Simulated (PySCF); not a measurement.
Isomers of C7H11NOSi, one GFN2-xTB conformer each. Single-point energies are computed at PBE0/pcSseg-1 (PySCF, gas phase, no added dispersion term), electronic only.

**Question.** Rank them by PBE0/pcSseg-1 energy, lowest first (kcal/mol).
A. `[CH2:1]=[CH:2][c:3]1[cH:4][n:5][c:6]([CH2:7][CH2:8][SiH3:9])[o:10]1` with C1–C2–C3–C4 178°, N5–C6–C7–C8 -118°, C6–C7–C8–Si9 -58°
B. `[CH3:1][CH2:2][C:3]1=[CH:4][C:5]([NH:6][CH:7]=[O:8])=[CH:9][SiH2:10]1` with C1–C2–C3–C4 0°, C4–C5–N6–C7 0°, C5–N6–C7–O8 0°
C. `[CH3:1][C:2](=[O:3])[C@@H:4]1[CH2:5][C@:6]1([SiH3:7])[CH2:8][C:9]#[N:10]` with C1–C2–C4–C5 -163°, C5–C6–C8–C9 -142°
D. `[NH2:1][CH2:2][c:3]1[cH:4][cH:5][cH:6][c:7]([O:8][SiH3:9])[cH:10]1` with H–N1–C2–C3 59° and -59°, N1–C2–C3–C4 -88°, C6–C7–O8–Si9 -1°
E. `[CH2:1]=[C:2]([C:3]#[C:4][SiH2:5][CH3:6])[NH:7][C:8]([CH3:9])=[O:10]` with C1–C2–N7–C8 0°, C2–N7–C8–C9 180°
F. `[CH3:1]/[N:2]=[CH:3]/[c:4]1[cH:5][cH:6][c:7]([SiH2:8][CH3:9])[o:10]1` with N2–C3–C4–C5 2°, C6–C7–Si8–C9 4°
G. `[CH2:1]=[CH:2][CH:3]([CH:4]=[CH2:5])[C@@H:6]([C:7]#[N:8])[O:9][SiH3:10]` with C1–C2–C3–C4 125°, C2–C3–C4–C5 -125°, C2–C3–C6–C7 -60°, C3–C6–O9–Si10 71°

**Answer.** D (0.0), B (20.1), F (27.7), A (31.5), E (38.6), C (38.8), G (52.8).

As drawn, the lowest has an aromatic ring and an N–H bond, which the highest lacks; the highest has a C≡N group and a C=C bond outside aromatic rings, which the lowest lacks. Neighbours under 2.5 kcal/mol apart (C=C(C#C[SiH2]C)NC(C)=O and CC(=O)[C@@H]1C[C@]1([SiH3])CC#N) can change places with a better method, another conformer or zero-point energy. GFN2-xTB itself gives, in the same order: 0.0, 54.8, 47.7, 38.4, 75.9, 65.6, 58.7. Both levels put the same isomer lowest; measured from each level's own lowest isomer, the values differ by up to 37.3 kcal/mol (C=C(C#C[SiH2]C)NC(C)=O: 75.9 against 38.6).

**Question.** Which frontier levels, dipoles and rotational constants go with these structures?

**Answer.** 
```tsv
SMILES	HOMO (eV, PBE0/pcSseg-1)	LUMO (eV)	dipole (D)	A, B, C (MHz)
NCc1cccc(O[SiH3])c1	-6.60	-0.31	1.90	2608, 577.1, 494.4
CCC1=CC(NC=O)=C[SiH2]1	-6.22	-1.42	2.66	1461, 867.7, 551.6
C/N=C/c1ccc([SiH2]C)o1	-6.37	-1.24	0.67	4526, 447.3, 411.1
C=Cc1cnc(CC[SiH3])o1	-6.46	-1.13	0.75	1613, 938.9, 624.8
C=C(C#C[SiH2]C)NC(C)=O	-6.70	-1.07	3.31	3087, 375.8, 337.7
CC(=O)[C@@H]1C[C@]1([SiH3])CC#N	-7.53	-0.85	4.14	1451, 958.9, 767.4
C=CC(C=C)[C@@H](C#N)O[SiH3]	-7.86	-0.51	4.18	1233, 838.5, 722.8
```

Cost: 7 timed runs behind this (PBE0/pcSseg-1 NMR shielding; inputs of 21 atoms) took 40 s to 2.1 min of wall time each (median 63 s), on one thread of various Arm Neoverse processors. The hosts were shared with other jobs, which can slow a run.
